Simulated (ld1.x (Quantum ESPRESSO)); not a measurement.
astatine: TM pseudisation with PW91, scalar-relativistic reference atom.

astatine, norm-conserving Troullier–Martins (Kleinman–Bylander form), made with ld1.x (Quantum ESPRESSO) 7.5 (PW91, scalar-relativistic). Core [Xe] 4f14, reference 5d10 6s2 6p5. Waves: 6p (bound): rc 1.95 bohr; 5d (bound): rc 1.15 bohr; 6s (bound): rc 1.65 bohr. Local part: the s channel. Core correction: a·sin(br)/r model core inside 0.60 bohr.

All-electron outer shells of the reference configuration (PW91, scalar-relativistic, ld1.x):

| shell | level (eV) | outermost node (bohr) | outermost maximum (bohr) |
| --- | --- | --- | --- |
| 5s | -186.61 | 0.43 | 0.74 |
| 5p | -116.88 | 0.46 | 0.81 |
| 5d | -39.66 | 0.49 | 0.97 |
| 6s | -19.45 | 0.93 | 1.70 |
| 6p | -6.72 | 1.07 | 2.16 |

(1) Estimate the cutoffs (Ry, on a coarse ladder) from which the occupation-weighted sum of valence levels, in a spherical-Bessel basis at the reference potential, stays within 10 and 1 mRy of its value at 400 Ry.

(2) What does a ghost test show?

(3) Which valence shell sets the plane-wave cutoff?

(4) Tests: 5d10 6s2 6p4; 5d10 6s2 6p3; 5d10 6s2 6p2; 5d10 6s2 6p4.5; 5d10 6s2 6p5.3; 5d10 6s2 6p1; 5d10 6s1 6p5. Which has the largest error in its energy relative to the reference configuration, and how large is it?

## Answers

(1) 110 Ry and 160 Ry.

(2) No extra level below or beside the all-electron valence levels (p, d, s, f tested).

(3) 5d: its level needs 110 Ry to come within 1 mRy, against 55 Ry for 6s.

(4) 5d10 6s2 6p1, with -17 meV (all-electron minus pseudo) on +94.25 eV.

Cost: the run behind this took 2.4 s of wall time on one thread (processor not recorded).
